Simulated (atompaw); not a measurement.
**Building the PAW (atompaw) potential for nitrogen (N) (PBEsol, non-relativistic).**

atompaw 4.2.0.5 was run on this input:

```
N 7
GGA-PBESOL loggrid 1500 logderivrange -3 5 201
2 2 0 0 0 0
2 1 3
0 0 0
c
v
v
2
1.75 1.40 1.20 1.65
y
-0.65
n
y
1.1
n
y
0.3
y
2.9
n
modrrkj vanderbiltortho besselshape
3 0 troulliermartins
1.75
1.15
1.75
1.75
1.75
1.75
PWSCFOUT
UPFDX 0.0125d0 UPFXMIN -7.d0 UPFZMESH 7.d0
END
```

Command:

```bash
atompaw < N.input > N.log
```

The program printed (summary file):

```
[... start of the log left out ...]
   Valence                  :      -27.15454997261931

 PAW parameters:
       lmax =            2
         rc =    1.7563009115045858
        irc =          990
   rc_shape =    1.4027789322566941
    rc_vloc =    1.2075552831176508
    rc_core =    1.6541356149556994
   Vloc: Norm-conserving Troullier-Martins with l= 3;e=   0.0000E+00
   Projector type: modified RKKJ projectors + Vanderbilt ortho.
   Bessel compensation charge shape zeroed at   1.4028E+00

 Number of basis functions     6
 No.   n  nodes  l      Energy         Cp coeff         Occ
  1    2    1    0   -0.1354641E+01 -0.6912989E+00  0.2000000E+01
  2  999    2    0   -0.6500000E+00  0.1480691E-01  0.0000000E+00
  3    2    0    1   -0.5175071E+00  0.9627106E+01  0.3000000E+01
  4  999    1    1    0.1100000E+01  0.3049222E+00  0.0000000E+00
  5  999    0    2    0.3000000E+00 -0.8242560E+02  0.0000000E+00
  6  999    1    2    0.2900000E+01 -0.1400399E+00  0.0000000E+00

 Eigenvalues of overlap operator (in the basis of projectors):
    1       -3.92512023E+01
    2       -8.00342231E-03
    3        3.23418171E-01
    4        1.77417398E+00
    5        8.60761278E+00
    6        5.61376199E+01

The overlap operator has at least one negative eigenvalue!
It might be not positive definite...
Program is stopping.
This probably means that your projectors are too similar
or that your PAW basis is incomplete.
Advice: try to change your input parameters (f.i. : reference energies).
```

The run stopped because the overlap operator built from these waves and projectors is not positive definite.

The run took about 0.13 s on one core of a shared server CPU.
